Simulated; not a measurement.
Ag(CO)Me (C2H3AgO). The state is a singlet with charge 0. Geometry PBE-D4/def2-SVP; atoms count from 1.

```xyz
7

Ag   -0.4521    0.1592   -0.3860
C    -1.9410    0.6931   -1.6410
O    -2.7862    0.9993   -2.3484
C     1.0765   -0.3851    0.9089
H     1.2782   -1.4745    0.8465
H     0.8096   -0.1448    1.9588
H     2.0149    0.1528    0.6612
```

In the def2 sets Ag takes a core potential; there is no spin–orbit coupling.

Q: Estimate the Mulliken populations from the PBE0/def2-TZVP orbitals of the program.

A: 
| atom | charge (e) | d electrons |
| --- | --- | --- |
| Ag1 | 0.19 | 9.61 |
| C2 | 0.14 | – |
| O3 | 0.00 | – |
| C4 | -0.68 | – |
| H5 | 0.12 | – |
| H6 | 0.12 | – |
| H7 | 0.12 | – |
Mulliken values depend strongly on the basis.

Q: And the Mayer bond orders between heavy atoms (over 0.3)?

A: Ag1–C2 0.65 (2.02 Å); Ag1–C4 0.95 (2.08 Å); C2–O3 2.40 (1.14 Å).
